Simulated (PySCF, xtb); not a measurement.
In(H)2(F)(NH3) (FH5InN), SMILES N.[F][InH2] (of its parts, which are bonded in the computed structure), neutral, multiplicity 1.

GFN2-xTB (xtb) at its own geometry gives an orbital gap of 5.68 eV and a dipole moment of 5.55 D.

The structure is a stationary point at B3LYP-D3(BJ)/def2-SVP. The def2 effective core potentials stand for the cores of In; spin–orbit coupling is left out.

Task: What does B3LYP/def2-TZVPD (PySCF) give? (Estimate from the structure and the level; the computed values follow.)

Result: gap 6.81 eV (levels -7.80 and -0.99 eV), dipole 4.50 D.
